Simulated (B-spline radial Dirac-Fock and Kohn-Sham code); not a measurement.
The free tennessine atom: differential elastic cross section for positrons at 30.8 keV

These are calculated numbers from a radial finite-basis atomic code; the model is relativistic (Dirac) partial waves in the static field of the Dirac-Fock atom, without polarisation or absorption potentials.

Input of the calculation (task.json; shells as n, l, electrons):

```json
{"items": [{
  "Z": 117,
  "q": 0,
  "cfg": [[1, 0, 2], [2, 0, 2], [2, 1, 6], [3, 0, 2], [3, 1, 6], [3, 2, 10], [4, 0, 2], [4, 1, 6], [4, 2, 10], [4, 3, 14], [5, 0, 2], [5, 1, 6], [5, 2, 10], [5, 3, 14], [6, 0, 2], [6, 1, 6], [6, 2, 10], [7, 0, 2], [7, 1, 5]],
  "A": 294,
  "rrms": 6.1289,
  "do": "elastic",
  "energies": [[30800.0, 1]],
  "theta": [5, 10, 15, 20, 25, 30, 35, 40, 45, 50, 55, 60, 65, 70, 75, 80, 85, 90, 95, 100, 105, 110, 115, 120, 125, 130, 135, 140, 145, 150, 155, 160, 165, 170, 175]
}]}
```

Command: `python xray2_run.py task.json out`

```csv
θ (°),dσ/dΩ (a₀²/sr)
5,12.3
10,1.48
15,0.429
20,0.170
25,0.0815
30,0.0449
35,0.0272
40,0.0176
45,0.0120
50,0.00850
55,0.00621
60,0.00467
65,0.00360
70,0.00284
75,0.00228
80,0.00187
85,0.00155
90,0.00131
95,0.00112
100,0.000973
105,0.000854
110,0.000757
115,0.000679
120,0.000615
125,0.000562
130,0.000518
135,0.000482
140,0.000452
145,0.000427
150,0.000407
155,0.000391
160,0.000378
165,0.000369
170,0.000362
175,0.000358
```

The total elastic cross section is 2.45 a₀², the first transport cross section 0.0309 a₀² and the second, weighted with (3/2) sin²θ, 0.0696 a₀². The mean deflection is ⟨1 − cos θ⟩ = 0.0126, and 0.18 % of the collisions scatter beyond 90°.
